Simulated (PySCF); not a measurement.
C₄H₁₁MgN (SMILES C[CH2][Mg][N](C)C), singlet, at a GFN2-xTB geometry (such geometries of metal compounds can be far from the true shape), atoms displaced at random by about 0.03 Å a coordinate; B3LYP/STO-3G, gradient in PySCF.

PySCF was given this input:
```python
from pyscf import gto, scf, dft

mol = gto.M(
    atom='''
Mg   -1.26946457   -0.31979533    0.24494773
C    -1.09988493   -0.79779808   -1.80201441
C     0.18491359   -0.23989907   -2.33246342
H    -1.88924702   -0.44725104   -2.38624109
H    -1.04597219   -1.92960076   -1.88564675
H     1.03384851   -0.57464277   -1.76432099
H     0.17652399    0.84601114   -2.28292285
H     0.36452892   -0.45140832   -3.40932739
N     0.22266539    0.34390743    1.33989749
C     0.71514982    1.66249479    1.02607477
C     1.34683618   -0.54678926    1.55515620
H     1.33659030    2.08915936    1.91875463
H     1.45925020    1.67100202    0.12688663
H    -0.13700095    2.35869945    0.82172333
H     1.98994855   -0.69096130    0.74303180
H     1.93001607   -0.24673353    2.43096616
H     0.88642564   -1.51849559    1.80003026
''',
    basis='sto-3g',
    verbose=4,
)

mf = dft.RKS(mol)
mf.xc = 'b3lyp'
mf.grids.level = 1
mf.kernel()
g = mf.nuc_grad_method()
g.grid_response = True
grad = g.kernel()
```

Output, abridged:

```
PySCF version 2.14.0

[INPUT] verbose = 4
[INPUT] num. atoms = 17
[INPUT] num. electrons = 54
[INPUT] charge = 0
[INPUT] spin (= nelec alpha-beta = 2S) = 0
[INPUT] symmetry False subgroup None
[INPUT] Mole.unit = angstrom
[INPUT] Symbol           X                Y                Z      unit          X                Y                Z       unit  Magmom
[INPUT]  1 Mg    -1.269464570000  -0.319795330000   0.244947730000 AA   -2.398940362139  -0.604325589615   0.462884124534 Bohr   0.0
[INPUT]  2 C     -1.099884930000  -0.797798080000  -1.802014410000 AA   -2.078481286236  -1.507619873904  -3.405313707420 Bohr   0.0
[INPUT]  3 C      0.184913590000  -0.239899070000  -2.332463420000 AA    0.349436041810  -0.453343539838  -4.407717059366 Bohr   0.0
[INPUT]  4 H     -1.889247020000  -0.447251040000  -2.386241090000 AA   -3.570159449451  -0.845181974527  -4.509342127284 Bohr   0.0
[INPUT]  5 H     -1.045972190000  -1.929600760000  -1.885646750000 AA   -1.976600973012  -3.646416966153  -3.563355925176 Bohr   0.0
[INPUT]  6 H      1.033848510000  -0.574642770000  -1.764320990000 AA    1.953690538190  -1.085917454761  -3.334083466921 Bohr   0.0
[INPUT]  7 H      0.176523990000   0.846011140000  -2.282922850000 AA    0.333581995515   1.598729352931  -4.314098950012 Bohr   0.0
[INPUT]  8 H      0.364528920000  -0.451408320000  -3.409327390000 AA    0.688859823283  -0.853038095150  -6.442695036078 Bohr   0.0
[INPUT]  9 N      0.222665390000   0.343907430000   1.339897490000 AA    0.420776604519   0.649890854903   2.532039291092 Bohr   0.0
[INPUT] 10 C      0.715149820000   1.662494790000   1.026074770000 AA    1.351437297832   3.141659836616   1.939000298626 Bohr   0.0
[INPUT] 11 C      1.346836180000  -0.546789260000   1.555156200000 AA    2.545151514855  -1.033281949254   2.938819298919 Bohr   0.0
[INPUT] 12 H      1.336590300000   2.089159360000   1.918754630000 AA    2.525789607750   3.947939020972   3.625920750941 Bohr   0.0
[INPUT] 13 H      1.459250200000   1.671002020000   0.126886630000 AA    2.757583225217   3.157736171395   0.239780979569 Bohr   0.0
[INPUT] 14 H     -0.137000950000   2.358699450000   0.821723330000 AA   -0.258894274305   4.457295970662   1.552832043866 Bohr   0.0
[INPUT] 15 H      1.989948550000  -0.690961300000   0.743031800000 AA    3.760457761475  -1.305727619673   1.404126603843 Bohr   0.0
[INPUT] 16 H      1.930016070000  -0.246733530000   2.430966160000 AA    3.647201788309  -0.466258797447   4.593860260486 Bohr   0.0
[INPUT] 17 H      0.886425640000  -1.518495590000   1.800030260000 AA    1.675101689392  -2.869540786460   3.401564207330 Bohr   0.0

nuclear repulsion = 270.213006003032
number of shells = 31
number of NR pGTOs = 135
number of NR cGTOs = 45
basis = sto-3g
ecp = {}

******** <class 'pyscf.dft.rks.RKS'> ********
method = RKS
initial guess = minao
damping factor = 0
level_shift factor = 0
DIIS = <class 'pyscf.scf.diis.CDIIS'>
diis_start_cycle = 1
diis_space = 8
diis_damp = 0
SCF conv_tol = 1e-09
SCF conv_tol_grad = None
SCF max_cycles = 50
direct_scf = True
direct_scf_tol = 1e-13
XC library pyscf.dft.libxc version 7.1.2
    S. Lehtola, C. Steigemann, M. J. T. Oliveira, and M. A. L. Marques,  SoftwareX 7, 1–5 (2018)
XC functionals = b3lyp
    P. J. Stephens, F. J. Devlin, C. F. Chabalowski, and M. J. Frisch,  J. Phys. Chem. 98, 11623 (1994)
radial grids:
    Treutler-Ahlrichs [JCP 102, 346 (1995); DOI:10.1063/1.469408] (M4) radial grids

becke partition: Becke, JCP 88, 2547 (1988); DOI:10.1063/1.454033
pruning grids: <function nwchem_prune>
grids dens level: 1
symmetrized grids: False
atomic radii adjust function: <function treutler_atomic_radii_adjust>
small_rho_cutoff = 0
Set gradient conv threshold to 3.16228e-05
Initial guess from minao.
tot grids = 59264
init E= -408.791073748116
  HOMO = -0.272003165404757  LUMO = -0.00254801200667898  gap/eV = 7.33225
cycle= 1 E= -408.596392174388  delta_E= 0.195  |g|= 0.661  |ddm|= 4.97
  HOMO = 0.120676822407209  LUMO = 0.142413657200327  gap/eV = 0.59149
cycle= 2 E= -407.976939687855  delta_E= 0.619  |g|= 1.46  |ddm|= 3.25
  HOMO = -0.0492164152948765  LUMO = 0.156884038718671  gap/eV = 5.60828
cycle= 3 E= -408.726737126545  delta_E= -0.75  |g|= 0.198  |ddm|= 2.72
  HOMO = -0.0222918205346654  LUMO = 0.124543619162863  gap/eV = 3.99560
cycle= 4 E= -408.738578099521  delta_E= -0.0118  |g|= 0.0869  |ddm|= 0.451
  HOMO = -0.0355489833480401  LUMO = 0.114413666578657  gap/eV = 4.08069
cycle= 5 E= -408.741272634944  delta_E= -0.00269  |g|= 0.0165  |ddm|= 0.173
  HOMO = -0.0341594792541031  LUMO = 0.119543028630516  gap/eV = 4.18246
cycle= 6 E= -408.741372123053  delta_E= -9.95e-05  |g|= 0.00372  |ddm|= 0.0328
  HOMO = -0.0345987857864372  LUMO = 0.119989839069832  gap/eV = 4.20657
cycle= 7 E= -408.74137640469  delta_E= -4.28e-06  |g|= 0.00101  |ddm|= 0.00655
  HOMO = -0.0348290458917013  LUMO = 0.119895077530455  gap/eV = 4.21026
cycle= 8 E= -408.741376799117  delta_E= -3.94e-07  |g|= 0.000213  |ddm|= 0.00187
  HOMO = -0.0348429688847995  LUMO = 0.119903009590375  gap/eV = 4.21085
cycle= 9 E= -408.741376821813  delta_E= -2.27e-08  |g|= 4.55e-05  |ddm|= 0.000641
  HOMO = -0.0348439378661076  LUMO = 0.119905022441115  gap/eV = 4.21093
cycle= 10 E= -408.741376822887  delta_E= -1.07e-09  |g|= 1.39e-05  |ddm|= 0.000127
  HOMO = -0.0348443790439787  LUMO = 0.119904650481081  gap/eV = 4.21094
cycle= 11 E= -408.741376823015  delta_E= -1.28e-10  |g|= 1.32e-06  |ddm|= 5.92e-05
  HOMO = -0.0348443931142783  LUMO = 0.119904427865429  gap/eV = 4.21093
Extra cycle  E= -408.741376823015  delta_E= -3.41e-13  |g|= 8.28e-07  |ddm|= 5.88e-06
converged SCF energy = -408.741376823015

******** <class 'pyscf.grad.rks.Gradients'> for <class 'pyscf.dft.rks.RKS'> ********
unit = Eh/Bohr
grid_response = True
--------------- RKS gradients ---------------
         x                y                z
0 Mg    -0.0492067586    -0.0075887970     0.0241617187
1 C     0.0002241390     0.0507960899    -0.0734891089
2 C    -0.0113481280    -0.0193695680     0.0272386115
3 H     0.0415438925    -0.0118213954     0.0295235155
4 H     0.0071666611    -0.0228120206     0.0016432514
5 H    -0.0194956680     0.0078003421    -0.0077698986
6 H    -0.0024278527    -0.0139704710    -0.0032940854
7 H    -0.0006537456     0.0061497640    -0.0057621111
8 N     0.0651203402     0.0121137163     0.0117709446
9 C    -0.0404119736    -0.0329716472    -0.0000896069
10 C     0.0437984753     0.0207450048    -0.0468375666
11 H     0.0182869878     0.0056795170     0.0259704115
12 H     0.0212280084    -0.0075636903    -0.0191236524
13 H    -0.0106768349     0.0011250121     0.0003815191
14 H    -0.0401947556     0.0058619263     0.0453883274
15 H    -0.0130038070    -0.0032639517    -0.0078990626
16 H    -0.0099489805     0.0090901687    -0.0018132072
----------------------------------------------
```
